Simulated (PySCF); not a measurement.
PySCF input (TPSS/def2-TZVPD):

```python
from pyscf import gto, scf, dft

mol = gto.M(
    atom='''
    B    -0.69550610    0.84456933   -0.96910073
    H    -1.34476674    0.15754573   -1.73723420
    O    -0.52308448    2.08483335   -0.86299569
    Se    0.23658860   -0.62929762    0.36130393
    H     0.96296081    0.33705993    1.20236960
    ''',
    basis='def2-tzvpd',
    charge=-1,
    spin=0,
    verbose=4,
)

mf = dft.RKS(mol, xc='tpss').density_fit(auxbasis='def2-universal-jkfit')
mf.grids.level = 3
mf.conv_tol = 1e-9
mf.max_cycle = 100
mf.max_memory = 1500
mf.kernel()
if not mf.converged:
    mf = mf.newton()
    mf.kernel(mf.make_rdm1())
mf.analyze()
```

Output from the last SCF cycle up to MO #107 of 152:

```
Extra cycle  E= -2502.93523681506  delta_E= 1.18e-11  |g|= 7.63e-06  |ddm|= 8.16e-06
converged SCF energy = -2502.93523681506
**** SCF Summaries ****
Total Energy =                       -2502.935236815060762
Nuclear Repulsion Energy =             129.976825892791169
One-electron Energy =                -3750.967769103175669
Two-electron Energy =                 1118.055706395323568
Two-electron Coulomb Energy =         1218.740942059132522
DFT Exchange-Correlation Energy =     -100.685235663808911
HOMO-LUMO gap [eV] =                     3.158512096205726
**** MO energy ****
MO #1   energy= -452.592678540502  occ= 2
MO #2   energy= -57.3359524758695  occ= 2
MO #3   energy= -51.4068588013636  occ= 2
MO #4   energy= -51.4047706452877  occ= 2
MO #5   energy= -51.4039020090551  occ= 2
MO #6   energy= -18.6332594364075  occ= 2
MO #7   energy= -7.40072600998757  occ= 2
MO #8   energy= -6.40024178695412  occ= 2
MO #9   energy= -5.36222098721564  occ= 2
MO #10  energy= -5.35519980113369  occ= 2
MO #11  energy= -5.3525073302471   occ= 2
MO #12  energy= -1.76655620382395  occ= 2
MO #13  energy= -1.76486554928537  occ= 2
MO #14  energy= -1.7626574463564   occ= 2
MO #15  energy= -1.75733274745046  occ= 2
MO #16  energy= -1.75724251135442  occ= 2
MO #17  energy= -0.666524337559274 occ= 2
MO #18  energy= -0.441505130260381 occ= 2
MO #19  energy= -0.225864753492019 occ= 2
MO #20  energy= -0.150775415602768 occ= 2
MO #21  energy= -0.128166365384143 occ= 2
MO #22  energy= -0.102239259679579 occ= 2
MO #23  energy= -0.0866698121968981 occ= 2
MO #24  energy= -0.0260924408377048 occ= 2
MO #25  energy= -0.00549681768334286 occ= 2
MO #26  energy= 0.110576361899802  occ= 0
MO #27  energy= 0.131498634568473  occ= 0
MO #28  energy= 0.1410132740937    occ= 0
MO #29  energy= 0.142837245161844  occ= 0
MO #30  energy= 0.15661377913156   occ= 0
MO #31  energy= 0.174056086795902  occ= 0
MO #32  energy= 0.189436237056776  occ= 0
MO #33  energy= 0.196142854281594  occ= 0
MO #34  energy= 0.216303088508895  occ= 0
MO #35  energy= 0.222789117229497  occ= 0
MO #36  energy= 0.244390052256483  occ= 0
MO #37  energy= 0.248470194752055  occ= 0
MO #38  energy= 0.253696178585487  occ= 0
MO #39  energy= 0.266500275240286  occ= 0
MO #40  energy= 0.288852810217282  occ= 0
MO #41  energy= 0.290095794861085  occ= 0
MO #42  energy= 0.303303494507819  occ= 0
MO #43  energy= 0.307542439207969  occ= 0
MO #44  energy= 0.315366473822564  occ= 0
MO #45  energy= 0.332379329610307  occ= 0
MO #46  energy= 0.347399290400672  occ= 0
MO #47  energy= 0.356441226445991  occ= 0
MO #48  energy= 0.374961206861313  occ= 0
MO #49  energy= 0.397182935772935  occ= 0
MO #50  energy= 0.40554710269797   occ= 0
MO #51  energy= 0.41014197765609   occ= 0
MO #52  energy= 0.413027321879848  occ= 0
MO #53  energy= 0.422799667983209  occ= 0
MO #54  energy= 0.439914544335754  occ= 0
MO #55  energy= 0.452611707422982  occ= 0
MO #56  energy= 0.46556130687233   occ= 0
MO #57  energy= 0.476288115413691  occ= 0
MO #58  energy= 0.537967816946743  occ= 0
MO #59  energy= 0.55138460559508   occ= 0
MO #60  energy= 0.572772343253541  occ= 0
MO #61  energy= 0.573827022244342  occ= 0
MO #62  energy= 0.576244980251523  occ= 0
MO #63  energy= 0.590356477849218  occ= 0
MO #64  energy= 0.599433441737669  occ= 0
MO #65  energy= 0.627599043894721  occ= 0
MO #66  energy= 0.632461223956454  occ= 0
MO #67  energy= 0.663137565835144  occ= 0
MO #68  energy= 0.677983902312006  occ= 0
MO #69  energy= 0.685303256841988  occ= 0
MO #70  energy= 0.693692538766688  occ= 0
MO #71  energy= 0.741808096451864  occ= 0
MO #72  energy= 0.759099589944837  occ= 0
MO #73  energy= 0.79553552475796   occ= 0
MO #74  energy= 0.834902328621278  occ= 0
MO #75  energy= 0.837226216090029  occ= 0
MO #76  energy= 0.877883028163854  occ= 0
MO #77  energy= 0.913879462836606  occ= 0
MO #78  energy= 0.925318409229604  occ= 0
MO #79  energy= 0.978488264970282  occ= 0
MO #80  energy= 0.986309458073074  occ= 0
MO #81  energy= 1.08228731181229   occ= 0
MO #82  energy= 1.16085489898897   occ= 0
MO #83  energy= 1.17954657355378   occ= 0
MO #84  energy= 1.19780102225716   occ= 0
MO #85  energy= 1.26656303612926   occ= 0
MO #86  energy= 1.31597040585454   occ= 0
MO #87  energy= 1.38211968603216   occ= 0
MO #88  energy= 1.3967576210123    occ= 0
MO #89  energy= 1.42463196188366   occ= 0
MO #90  energy= 1.43061322167825   occ= 0
MO #91  energy= 1.46472192922186   occ= 0
MO #92  energy= 1.46762587811998   occ= 0
MO #93  energy= 1.49547817572608   occ= 0
MO #94  energy= 1.51144431127456   occ= 0
MO #95  energy= 1.5129169971077    occ= 0
MO #96  energy= 1.62357238404835   occ= 0
MO #97  energy= 1.62629930887826   occ= 0
MO #98  energy= 1.64748017779674   occ= 0
MO #99  energy= 1.70612730196667   occ= 0
MO #100 energy= 1.72299198248165   occ= 0
MO #101 energy= 1.76263286062793   occ= 0
MO #102 energy= 1.80836588537744   occ= 0
MO #103 energy= 1.82337791244268   occ= 0
MO #104 energy= 1.89719057620882   occ= 0
MO #105 energy= 1.90809785134394   occ= 0
MO #106 energy= 1.96649390552967   occ= 0
MO #107 energy= 1.97477925728351   occ= 0
```
